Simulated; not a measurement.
Pu I, 94 electrons, occupied as [Rn] 5f6 7s2. All-electron calculation, scalar-relativistic Kohn-Sham, BLYP, spin-polarised, spherical densities, finite nucleus; open shells are filled with parallel spins first (spin-orbit coupling, left out, can overturn this in heavy ions); Fermi nuclear charge, rms radius 5.8948 fm. Program: a radial shooting solver on a logarithmic mesh with Libxc functionals.

Radial electron density D(r) = 4 pi r^2 rho(r):

```
   r/bohr * D(r) (the largest magnitude, 186, reaches the edge; | marks zero)
 0.001648 |            *
 0.002288 |                  *
  0.00315 |                         *
 0.004339 |                                *
 0.006023 |                                     *
 0.008294 |                                       *
  0.01142 |                                     *
  0.01586 |                                   *
  0.02184 |                                     *
  0.03007 |                                                *
  0.04174 |                                                      *
  0.05749 |                                               *
  0.07917 |                                           *
   0.1099 |                                                    *
   0.1513 |                                           *
   0.2084 |                                *
   0.2893 |                                      *
   0.3984 |                       *
   0.5531 |            *
   0.7617 |          *
    1.049 |     *
    1.456 |  *
    2.005 | *
    2.762 |*
    3.834 *
    5.279 *
     7.27 *
    10.09 *
     13.9 *
```

D(r) has 4 maxima, at r = 0.00823, 0.0411, 0.115, 0.282 bohr, and minima at 0.0166, 0.0725, 0.202 bohr, inside which lie 1.83, 10.82, 30.12 electrons.

Time and hardware: the calculation behind this needed 0.39 s (wall time) on one thread (processor not recorded).
